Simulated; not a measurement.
## Nudged elastic band run: CH$_{4}$F$_{3}$GeO

Input file:

```yaml
crystal:
  periodic: [false, false, false]
  atoms:
    - { symbol: Ge, position_ang: [0.019025, -0.058967, -0.26049] }
    - { symbol: H, position_ang: [0.137973, -7.5e-05, 1.300102] }
    - { symbol: H, position_ang: [1.414376, -0.005047, -0.922247] }
    - { symbol: H, position_ang: [-0.883994, 1.112361, -0.750259] }
    - { symbol: O, position_ang: [-0.649513, -1.648183, -0.793044] }
    - { symbol: H, position_ang: [-1.567483, -1.757824, -0.482437] }
    - { symbol: C, position_ang: [0.063308, 0.066738, 3.808756] }
    - { symbol: F, position_ang: [-0.696118, -0.971479, 4.144547] }
    - { symbol: F, position_ang: [1.281766, -0.040851, 4.327109] }
    - { symbol: F, position_ang: [-0.509741, 1.213728, 4.161163] }
magnetization:
  spin_polarized: true
  initial_magnetization: 1
basis:
  gaussian: { orbitals: def2-SVP }
hamiltonian:
  xc: pbe
neb:
  order_check: false
  images: 4
  f_tol: 0.05
  max_iterations: 60
  climbing: false
  final_atoms:
    - { symbol: Ge, position_ang: [0.00310902, -0.07442078, -0.46687454] }
    - { symbol: H, position_ang: [0.18899408, 0.11847052, 2.60727514] }
    - { symbol: H, position_ang: [1.40091368, -0.0700178, -1.16520017] }
    - { symbol: H, position_ang: [-0.92755449, 1.0598404, -1.04431349] }
    - { symbol: O, position_ang: [-0.66932113, -1.69140192, -0.92757477] }
    - { symbol: H, position_ang: [-1.62664021, -1.73393257, -0.7424034] }
    - { symbol: C, position_ang: [0.09169189, 0.0859121, 3.71969538] }
    - { symbol: F, position_ang: [-0.63925422, -0.98123456, 4.09122101] }
    - { symbol: F, position_ang: [1.30456821, -0.00212784, 4.29341785] }
    - { symbol: F, position_ang: [-0.51690783, 1.19931345, 4.167957] }
  initial_path:
    images:
      - { positions_ang: [[0.019025, -0.058967, -0.26049], [0.137973, -7.5e-05, 1.300102], [1.414376, -0.005047, -0.922247], [-0.883994, 1.112361, -0.750259], [-0.649513, -1.648183, -0.793044], [-1.567483, -1.757824, -0.482437], [0.063308, 0.066738, 3.808756], [-0.696118, -0.971479, 4.144547], [1.281766, -0.040851, 4.327109], [-0.509741, 1.213728, 4.161163]] }
      - { positions_ang: [[0.01471609, -0.03537926, -0.15596859], [0.08317818, -0.00084216, 1.5003803], [1.43735708, -0.00950445, -0.75714831], [-0.81243935, 1.17688218, -0.65689904], [-0.72553433, -1.56250402, -0.71326797], [-1.46152606, -1.81281294, -0.21889333], [0.03610225, 0.03862046, 3.56956776], [-0.6960489, -1.00337056, 3.94706315], [1.26707154, -0.05555399, 4.06016643], [-0.5332775, 1.17486574, 3.9581996]] }
      - { positions_ang: [[0.01040719, -0.01179153, -0.05144717], [0.02838336, -0.00160932, 1.70065861], [1.46033816, -0.0139619, -0.59204962], [-0.7408847, 1.24140336, -0.56353908], [-0.80155566, -1.47682504, -0.63349195], [-1.35556911, -1.86780188, 0.04465035], [0.00889651, 0.01050292, 3.33037952], [-0.69597981, -1.03526212, 3.7495793], [1.25237708, -0.07025698, 3.79322385], [-0.55681401, 1.13600348, 3.75523619]] }
      - { positions_ang: [[0.00722399, -0.01488228, -0.09272408], [0.03858757, 0.02209978, 1.96209324], [1.45764569, -0.02695606, -0.64064026], [-0.7495968, 1.23089924, -0.62234997], [-0.80551729, -1.48546882, -0.6603981], [-1.36740056, -1.8630236, -0.00734293], [0.01457328, 0.01433774, 3.3125674], [-0.68460705, -1.03721323, 3.7389141], [1.25693753, -0.06251234, 3.78648562], [-0.55824737, 1.13312057, 3.75659499]] }
      - { positions_ang: [[0.0051665, -0.04465153, -0.27979931], [0.11379083, 0.07028515, 2.28468419], [1.42927969, -0.04848693, -0.90292021], [-0.83857564, 1.14536982, -0.83333173], [-0.73741921, -1.58843537, -0.79398644], [-1.49702039, -1.79847808, -0.37487317], [0.05313259, 0.05012492, 3.51613139], [-0.66193064, -1.0092239, 3.91506755], [1.28075287, -0.03232009, 4.03995173], [-0.5375776, 1.16621701, 3.962276]] }
      - { positions_ang: [[0.00310902, -0.07442078, -0.46687454], [0.18899408, 0.11847052, 2.60727514], [1.40091368, -0.0700178, -1.16520017], [-0.92755449, 1.0598404, -1.04431349], [-0.66932113, -1.69140192, -0.92757477], [-1.62664021, -1.73393257, -0.7424034], [0.09169189, 0.0859121, 3.71969538], [-0.63925422, -0.98123456, 4.09122101], [1.30456821, -0.00212784, 4.29341785], [-0.51690783, 1.19931345, 4.167957]] }
```

Launched with:

```bash
$ dft run input.yaml --threads 4 --pin off --max-ram 5120MiB --backend cpu --events-out ev --progress --plain --runs-dir out
```

Output, in part (warnings, iteration lines, the closing report on the highest movable image, with atoms numbered from 0):

```
NEB end point (image 0): max|allowed force component| = 2.121e-2 eV/Å (the criterion of neb.relax_end_points is 1.000e-2)
NEB end point (image 5): max|allowed force component| = 2.452e-2 eV/Å (the criterion of neb.relax_end_points is 1.000e-2)
NEB iter   1: max|band force component| = 4.547e0 eV/Å  barrier→ = 0.1231 eV  barrier← = 1.1501 eV  Δτ_max = 0.2000 Å  (191 SCF iters)
NEB iter   2: max|band force component| = 2.490e0 eV/Å  barrier→ = 0.0128 eV  barrier← = 1.0398 eV  Δτ_max = 0.2000 Å  (138 SCF iters)
NEB iter   3: max|band force component| = 1.411e1 eV/Å  barrier→ = 0.3140 eV  barrier← = 1.3410 eV  Δτ_max = 0.1001 Å  (139 SCF iters)
NEB iter   4: max|band force component| = 8.723e0 eV/Å  barrier→ = 0.0021 eV  barrier← = 1.0292 eV  Δτ_max = 0.1979 Å  (131 SCF iters)
NEB iter   5: max|band force component| = 3.298e0 eV/Å  barrier→ = 0.0016 eV  barrier← = 1.0286 eV  Δτ_max = 0.0745 Å  (131 SCF iters)
NEB iter   6: max|band force component| = 1.087e0 eV/Å  barrier→ = 0.0015 eV  barrier← = 1.0285 eV  Δτ_max = 0.0401 Å  (130 SCF iters)
NEB iter   7: max|band force component| = 1.850e-1 eV/Å  barrier→ = 0.0013 eV  barrier← = 1.0284 eV  Δτ_max = 0.0183 Å  (126 SCF iters)
NEB iter   8: max|band force component| = 3.105e-2 eV/Å  barrier→ = 0.0013 eV  barrier← = 1.0284 eV  Δτ_max = 0.0000 Å  (251 SCF iters)
Total energy: -67780.62045206 eV, -2490.8918582584 hartree
Atom 0 at     0.016458    -0.055093    -0.124028 Å, force     0.000764     0.001490    -0.000834 eV/Å
Atom 1 at     0.088448    -0.011561     1.454476 Å, force    -0.000651    -0.000768     0.002856 eV/Å
Atom 2 at     1.432986     0.000009    -0.741086 Å, force     0.000537     0.000540     0.002544 eV/Å
Atom 3 at    -0.868025     1.123026    -0.633635 Å, force    -0.000803     0.000849     0.002036 eV/Å
Atom 4 at    -0.637815    -1.636863    -0.695087 Å, force     0.001690    -0.001617    -0.000960 eV/Å
Atom 5 at    -1.570471    -1.741698    -0.431272 Å, force    -0.001682    -0.000408     0.001376 eV/Å
Atom 6 at     0.053769     0.052966     3.618440 Å, force    -0.000817    -0.000547    -0.000800 eV/Å
Atom 7 at    -0.682186    -0.985626     4.007719 Å, force     0.000736     0.001887    -0.000853 eV/Å
Atom 8 at     1.292042    -0.035248     4.096049 Å, force    -0.001055    -0.000582    -0.002478 eV/Å
Atom 9 at    -0.515606     1.200488     3.981624 Å, force     0.001282    -0.000846    -0.002887 eV/Å
Dipole moment:    -0.203639     0.147226     0.058126 e Å
```

It converged. The top lies less than 8 meV above the higher end, about what the thresholds resolve: that end is a shoulder or a very shallow well. No image climbed, so the highest image needn't sit at the top of the path.

Final band (atoms are numbered from 1 in the order of the input):

| image | path coordinate (Å) | energy (eV) | Ge1–H2 (Å) | H2–C7 (Å) |
| --- | --- | --- | --- | --- |
| 0 | 0.00 | 0.000 | 1.57 | 2.51 |
| 1 | 0.50 | 0.001 | 1.58 | 2.17 |
| 2 | 0.99 | -0.074 | 1.89 | 1.59 |
| 3 | 1.49 | -0.968 | 2.46 | 1.13 |
| 4 | 1.99 | -1.017 | 2.78 | 1.12 |
| 5 | 2.48 | -1.027 | 3.09 | 1.12 |

The run took 120 s on 4 threads of Arm Neoverse N1 (shared host), peak memory 0.2 GiB.
